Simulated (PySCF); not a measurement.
## The 2-electron isoelectronic series, spin-free X2C

All values are computed (PySCF 2.14, energy differences of UHF-based or UKS calculations, no spin-orbit coupling). Each ion has its own even-tempered basis scaled to its charge (20s8p4d4f3g2h for the first); frozen: nothing. Ionisation energies in eV, correlation energies of the ion in mhartree.

```json
{"ion": "F⁷⁺", "configuration": "1s2 (1S)", "UHF": "952.86", "MP2 (all electrons)": "954.06", "E_corr MP2": "-44.2", "NIST (with spin-orbit, Breit and QED)": "953.90 (t)"}
{"ion": "Ti²⁰⁺", "configuration": "1s2 (1S)", "UHF": "6251.6", "MP2 (all electrons)": "6252.9", "E_corr MP2": "-47.3", "NIST (with spin-orbit, Breit and QED)": "6249.0 (t)"}
{"ion": "In⁴⁷⁺", "configuration": "1s2 (1S)", "UHF": "32888.4", "MP2 (all electrons)": "32889.9", "E_corr MP2": "-56.4", "NIST (with spin-orbit, Breit and QED)": "32837.6 (t)"}
{"ion": "W⁷²⁺", "configuration": "1s2 (1S)", "UHF": "79379.4", "MP2 (all electrons)": "79381.4", "E_corr MP2": "n/a", "NIST (with spin-orbit, Breit and QED)": "79181.94 ± 0.19 (t)"}
{"ion": "U⁹⁰⁺", "configuration": "1s2 (1S)", "UHF": "129979.6", "MP2 (all electrons)": "129982.3", "E_corr MP2": "n/a", "NIST (with spin-orbit, Breit and QED)": "129569.9 ± 0.7 (t)"}
{"ion": "Np⁹¹⁺", "configuration": "1s2 (1S)", "UHF": "133330.6", "MP2 (all electrons)": "133333.4", "E_corr MP2": "-99.3", "NIST (with spin-orbit, Breit and QED)": "132911 ± 3 (t)"}
```

Question: Interpolate the row of Pd⁴⁴⁺.

Answer: configuration 1s2 (1S); UHF 28817.2; MP2 (all electrons) 28818.7; E_corr MP2 -55.0; NIST (with spin-orbit, Breit and QED) 28776.0 (t).

Each ion has its own basis, so a series isn't perfectly smooth.

NIST values marked (s) are semi-empirical, (t) theoretical. Open shells are high-spin determinants of the terms that Hund's rules give.

At high Z the X2C-1e correlation energies are inflated by the missing two-electron picture change in the 1s pairs.
